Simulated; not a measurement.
Reactions of CH$_{6}$BGaSe, SMILES `[BH2][GaH][Se]C`.

Gas-phase electronic energies from the program, PBE0-D4/def2-TZVP geometries. CCSD(T)/CBS is the MP2 limit (def2-TZVPP, def2-QZVPP) plus CCSD(T) − MP2 in def2-TZVPP, frozen cores. This one scheme is used for every species. DFT in def2-TZVPP. B3LYP here is the variant with VWN-RPA as its local correlation; programs differ in this. For Ga, Ge, Se outer-core shells are correlated without core-valence functions, which leaves a few kJ/mol of doubt a bond. Scalar relativity is left out up to krypton. One conformer a species, not always the lowest.

```json
{"reaction": "`[BH2][GaH][Se]C` + `OCO` → `C[Se]C(O)O` + `[BH2][GaH2]`", "B3LYP-D4 (kJ/mol)": "153", "PBE0-D4 (kJ/mol)": "154", "CCSD(T)/CBS(def2) (kJ/mol)": "157"}
{"reaction": "`[BH2][GaH][Se]C` + H–F → `[BH2][GaH][F]` + `C[SeH]`", "B3LYP-D4 (kJ/mol)": "12", "PBE0-D4 (kJ/mol)": "24", "CCSD(T)/CBS(def2) (kJ/mol)": "25"}
{"reaction": "`[BH2][GaH][Se]C` + H₂ → `C[SeH]` + `[BH2][GaH2]`", "B3LYP-D4 (kJ/mol)": "99", "PBE0-D4 (kJ/mol)": "99", "CCSD(T)/CBS(def2) (kJ/mol)": "104"}
{"reaction": "`[BH2][GaH][Se]C` + `C=CCN[SiH3]` → `BN([SiH3])CC=C` + `C[Se][GaH2]`", "B3LYP-D4 (kJ/mol)": "-160", "PBE0-D4 (kJ/mol)": "-156", "CCSD(T)/CBS(def2) (kJ/mol)": "-157"}
{"reaction": "`[BH2][GaH][Se]C` + HCl → `C[Se][GaH][Cl]` + BH₃", "B3LYP-D4 (kJ/mol)": "-135", "PBE0-D4 (kJ/mol)": "-128", "CCSD(T)/CBS(def2) (kJ/mol)": "-131"}
{"reaction": "`[BH2][GaH][Se]C` + `[CH3][GeH2][F]` → `[BH2][GeH]([CH3])[F]` + `C[Se][GaH2]`", "B3LYP-D4 (kJ/mol)": "2", "PBE0-D4 (kJ/mol)": "2", "CCSD(T)/CBS(def2) (kJ/mol)": "3"}
{"reaction": "`[BH2][GaH][Se]C` + `[CH3][GaH][NH2]` → `B[NH][GaH][CH3]` + `C[Se][GaH2]`", "B3LYP-D4 (kJ/mol)": "-152", "PBE0-D4 (kJ/mol)": "-149", "CCSD(T)/CBS(def2) (kJ/mol)": "-145"}
{"reaction": "`[BH2][GaH][Se]C` + H₂ → `C[Se][GaH2]` + BH₃", "B3LYP-D4 (kJ/mol)": "-26", "PBE0-D4 (kJ/mol)": "-22", "CCSD(T)/CBS(def2) (kJ/mol)": "-22"}
{"reaction": "`[BH2][GaH][Se]C` + CH₄ → `[CH3][GaH][Se]C` + BH₃", "B3LYP-D4 (kJ/mol)": "11", "PBE0-D4 (kJ/mol)": "14", "CCSD(T)/CBS(def2) (kJ/mol)": "7"}
{"reaction": "`[BH2][GaH][Se]C` + `[CH3][GeH3]` → `[CH3][GeH2][Se]C` + `[BH2][GaH2]`", "B3LYP-D4 (kJ/mol)": "57", "PBE0-D4 (kJ/mol)": "56", "CCSD(T)/CBS(def2) (kJ/mol)": "60"}
```

Largest T1 diagnostic: 0.014, for `[BH2][GaH][F]`.

Wall times of runs on species here (2 to 16 atoms): CCSD(T)/def2-QZVPP single point (6 runs), 0.15 to 4.8 s each on 2 threads, plus one NVIDIA H100 GPU for one of the runs; B3LYP-D4/def2-TZVPP single point (22 runs), 0.1 to 13 s each on 2 to 4 threads; MP2/def2-QZVPP single point (16 runs), 6.5 to 49 s each on 2 to 4 threads, plus one NVIDIA H100 GPU for 2 of the runs; PBE0-D4/def2-TZVP vibrational analysis (20 runs), 0.15 s to 7.1 min each on 2 to 4 threads, plus one NVIDIA H100 GPU for one of the runs. They ran on various AMD EPYC, Arm Neoverse and Intel Xeon processors (where recorded). Some hosts and some GPUs were shared with other jobs. The program was a development build.
